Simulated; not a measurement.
Series: M@Si12 hexagonal prisms. Isolated molecules, 0 K electronic values unless said otherwise. Each species was relaxed from one start; no search for lower structures was made at this level. Multiplicities of some members were assumed. In the def2 sets, heavy atoms carry core potentials.

The charge on the central atom (Mulliken) from two functionals at the same geometries (r2SCAN-D4/def2-SVP), both: PBE-D3(BJ)/def2-TZVP and r2SCAN-D4/def2-TZVP.

```tsv
species	PBE-D3(BJ)/def2-TZVP (e)
M = W (W@Si12)	0.88
M = Ru (Ru@Si12)	-0.17
M = Nb (Nb@Si12)	0.05
M = Ta (Ta@Si12)	0.85
```

### Question
What does r2SCAN-D4/def2-TZVP give for each?

### Answer

- M = W (W@Si12): 0.80
- M = Ru (Ru@Si12): 0.05
- M = Nb (Nb@Si12): 0.03
- M = Ta (Ta@Si12): 0.77
Over these rows, drawn at random from the members with no instability flagged (it was tested for open shells, ions and some series alone), PBE minus r2SCAN-D4: mean -0.01 e, from -0.22 e to +0.09 e.
